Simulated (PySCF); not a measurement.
These 3 structures share the formula C3H8O3SSi. Method used: PySCF, PBE0-D3(BJ)/def2-SVP geometry optimisation, gas phase. One conformer each; no zero-point energy, no entropy. No frequencies were run at this level. Point groups hold within 0.08 Å.

Question: Rank from lowest to highest electronic energy at this level (kcal/mol).
A. `[CH3:1][S:2](=[O:3])(=[O:4])/[CH:5]=[CH:6]\[O:7][SiH3:8]` with C1–S2–C5–C6 101°, C5–C6–O7–Si8 -8°
B. `[CH3:1][S@@:2](=[O:3])[CH2:4][C:5](=[O:6])[O:7][SiH3:8]` with C1–S2–C4–C5 78°, S2–C4–C5–O6 -48°, C4–C5–O7–Si8 -179°
C. `[O:1]=[S:2](=[O:3])([OH:4])[CH:5]1[CH2:6][SiH2:7][CH2:8]1` with O1–S2–O4–H -139°, O1–S2–C5–C6 62°, S2–C5–C6–Si7 -102°, C5–C6–Si7–C8 -12°, C6–Si7–C8–C5 12°, S2–C5–C8–Si7 100°

Answer: B (0.0), A (36.7), C (39.4).

As drawn, the lowest has a C=O bond, a C(=O)–O unit and an Si–O bond, which the highest lacks; the highest has a four-membered ring, an O–H bond and an Si–C bond, which the lowest lacks.

```tsv
SMILES	E (Eh)	E rel (kcal/mol)	dipole (D)	point group	A, B, C (MHz)
C[S@@](=O)CC(=O)O[SiH3]	-1031.37560	0.0	3.39	C1	4115, 634.7, 580.6
CS(=O)(=O)/C=C\O[SiH3]	-1031.31714	36.7	3.78	C1	2625, 1042, 904.2
O=S(=O)(O)C1C[SiH2]C1	-1031.31277	39.4	3.62	C1	2925, 1087, 1032
```

How do the relative energies change in single points at PBE0/pcSseg-1 (no added dispersion term) on the same geometries?

```tsv
SMILES	PBE0-D3(BJ)/def2-SVP (kcal/mol)	PBE0/pcSseg-1 (kcal/mol)	shift
C[S@@](=O)CC(=O)O[SiH3]	0.0	0.0	0.0
CS(=O)(=O)/C=C\O[SiH3]	36.7	38.6	+1.9
O=S(=O)(O)C1C[SiH2]C1	39.4	42.3	+2.9
```

Each column counts from its own lowest isomer. The order is unchanged; the largest shift is 2.9 kcal/mol.

Wall time of the runs with 16 atoms in the input: PBE0/pcSseg-1 NMR shielding (3 runs), 23 to 52 s each; PBE0-D3(BJ)/def2-SVP geometry optimisation (3 runs), 3 to 9.4 min each. They ran on one thread of Arm Neoverse N1 or Arm Neoverse V2. Each time covers all that its run computed. The hosts were shared, so the times are rough.
